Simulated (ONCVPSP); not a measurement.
# Pm (Z = 61): ONCV pseudisation with PBE, scalar-relativistic reference atom.

ONCVPSP 4.0.1 was run on this input:

```
# ATOM AND REFERENCE CONFIGURATION
# atsym  z   nc   nv     iexc    psfile
  Pm 61.00    9    5        4      upf
#
#   n    l    f
    1    0    2.00
    2    0    2.00
    2    1    6.00
    3    0    2.00
    3    1    6.00
    3    2   10.00
    4    0    2.00
    4    1    6.00
    4    2   10.00
    4    3    5.00
    5    0    2.00
    5    1    6.00
    6    0    1.75
    6    1    0.25
#
# PSEUDOPOTENTIAL AND OPTIMIZATION
# lmax
    3
#
#   l,   rc,      ep,       ncon, nbas, qcut
    0    2.80    0.00    4    6    4.10
    1    3.35    0.00    4    8    4.50
    2    3.35    0.05    4    9    3.00
    3    1.45    0.00    4    7   10.30
#
# LOCAL POTENTIAL
# lloc, lpopt,  rc(5),   dvloc0
    3    5    1.45    0.00
#
# VANDERBILT-KLEINMAN-BYLANDER PROJECTORs
# l, nproj, debl
    0    2    1.40
    1    2    1.50
    2    2    0.70
    3    0    1.30
#
# MODEL CORE CHARGE
# icmod, fcfact, rcfact
    2    0.50    0.70
#
# LOG DERIVATIVE ANALYSIS
# epsh1, epsh2, depsh
   -3.00    5.00    0.02
#
# OUTPUT GRID
# rlmax, drl
    6.00    0.01
#
# TEST CONFIGURATIONS
# ncnf
    4
# nvcnf
#   n    l    f
    5
    4    3    5.00
    5    0    2.00
    5    1    6.00
    6    0    2.00
    6    1    0.00
#
    5
    4    3    5.00
    5    0    2.00
    5    1    6.00
    6    0    1.00
    6    1    0.00
#
    5
    4    3    5.00
    5    0    2.00
    5    1    6.00
    6    0    0.00
    6    1    0.00
#
    5
    4    3    5.00
    5    0    2.00
    5    1    6.00
    6    0    1.00
    6    1    1.00
#
```

Command:

```bash
oncvpsp.x < Pm.dat > Pm.out
```

The program printed (shortened: citation, most of the input echo, consistency checks and plot data are left out):

```
ONCVPSP  (Optimized Norm-Conservinng Vanderbilt PSeudopotential)
scalar-relativistic version 4.0.1

test_data: must have ncon+3 <= nbas <= ncon+5, l=   0
 for nproj=2
ERROR: test_data found   1 ERROR; stopping
```

The run stopped because the input breaks a rule of the program on the basis size: nbas must lie between ncon + 3 and ncon + 5.

The run took about 0.01 s on one core of a shared server CPU.
